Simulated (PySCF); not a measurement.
Isomers of C7H7NO2, mass 137.048 u with the commonest isotopes. Level of theory: PBE0-D3(BJ)/def2-SVP geometry optimisation, gas phase in PySCF 2.14.0. One conformer each, none proved a minimum here; rigid rotors.

Question: Order these by dipole moment, largest first.
A. p-nitrotoluene, `Cc1ccc([N+](=O)[O-])cc1`
B. 3-nitrotoluene (`Cc1cccc([N+](=O)[O-])c1`)
C. `[CH3:1][O:2][C:3](=[O:4])[c:5]1[cH:6][cH:7][n:8][cH:9][cH:10]1` with C1–O2–C3–O4 0°, O2–C3–C5–C6 -1°
D. `[CH3:1][C:2](=[O:3])[O:4][c:5]1[cH:6][cH:7][n:8][cH:9][cH:10]1` with C1–C2–O4–C5 177°, C2–O4–C5–C6 1°
E. `[CH3:1][O:2][C:3](=[O:4])[c:5]1[cH:6][cH:7][cH:8][n:9][cH:10]1` with C1–O2–C3–O4 0°, O2–C3–C5–C6 -178°
F. `[CH3:1][O:2][C:3](=[O:4])[c:5]1[cH:6][cH:7][cH:8][cH:9][n:10]1` with C1–O2–C3–O4 0°, O2–C3–C5–C6 179°

Answer: A (5.10 D), B (4.77 D), D (3.35 D), C (2.52 D), F (1.61 D), E (0.53 D).

Question: Order these by rotational constant A, largest first.
A. 3-nitrotoluene (`Cc1cccc([N+](=O)[O-])c1`)
B. `[CH3:1][O:2][C:3](=[O:4])[c:5]1[cH:6][cH:7][cH:8][n:9][cH:10]1` with C1–O2–C3–O4 0°, O2–C3–C5–C6 -178°
C. `[CH3:1][C:2](=[O:3])[O:4][c:5]1[cH:6][cH:7][n:8][cH:9][cH:10]1` with C1–C2–O4–C5 177°, C2–O4–C5–C6 1°
D. `[CH3:1][O:2][C:3](=[O:4])[c:5]1[cH:6][cH:7][n:8][cH:9][cH:10]1` with C1–O2–C3–O4 0°, O2–C3–C5–C6 -1°

Answer: C (3881 MHz), D (3658 MHz), B (3579 MHz), A (2680 MHz).

Question: Order these by rotational constant B, smallest first.
A. `[CH3:1][O:2][C:3](=[O:4])[c:5]1[cH:6][cH:7][cH:8][cH:9][n:10]1` with C1–O2–C3–O4 0°, O2–C3–C5–C6 179°
B. 3-nitrotoluene (`O=[N+](c1cccc(C)c1)[O-]`)
C. `[CH3:1][C:2](=[O:3])[O:4][c:5]1[cH:6][cH:7][n:8][cH:9][cH:10]1` with C1–C2–O4–C5 177°, C2–O4–C5–C6 1°
D. `[CH3:1][O:2][C:3](=[O:4])[c:5]1[cH:6][cH:7][n:8][cH:9][cH:10]1` with C1–O2–C3–O4 0°, O2–C3–C5–C6 -1°

Answer: C (814.5 MHz), D (841.9 MHz), A (868.0 MHz), B (987.6 MHz).

| SMILES | point group | Ia (u·Å²) | Ib (u·Å²) | Ic (u·Å²) | κ | μa (D) | μb (D) | μc (D) |
| --- | --- | --- | --- | --- | --- | --- | --- | --- |
| COC(=O)c1ccncc1 | near Cs | 138.16 | 600.29 | 735.24 | -0.90 | 2.05 | 1.46 | 0.00 |
| CC(=O)Oc1ccncc1 | near Cs | 130.21 | 620.49 | 747.42 | -0.91 | 2.57 | 2.14 | 0.09 |
| Cc1ccc([N+](=O)[O-])cc1 | near Cs | 129.01 | 616.65 | 742.45 | -0.91 | 5.10 | 0.02 | 0.05 |
| Cc1cccc([N+](=O)[O-])c1 | near Cs | 188.57 | 511.72 | 696.74 | -0.73 | 4.68 | 0.95 | 0.00 |
| COC(=O)c1cccnc1 | near Cs | 141.21 | 589.72 | 727.64 | -0.89 | 0.47 | 0.22 | 0.06 |
| COC(=O)c1ccccn1 | near Cs | 139.19 | 582.24 | 718.18 | -0.89 | 1.60 | 0.19 | 0.05 |

Run times: 6 timed runs behind this (PBE0-D3(BJ)/def2-SVP geometry optimisation; inputs of 17 atoms) took 1.7 to 4.2 min of wall time each (median 2.9 min), on one thread of Arm Neoverse V1 or Arm Neoverse V2 (where recorded). Some hosts were shared with other jobs.
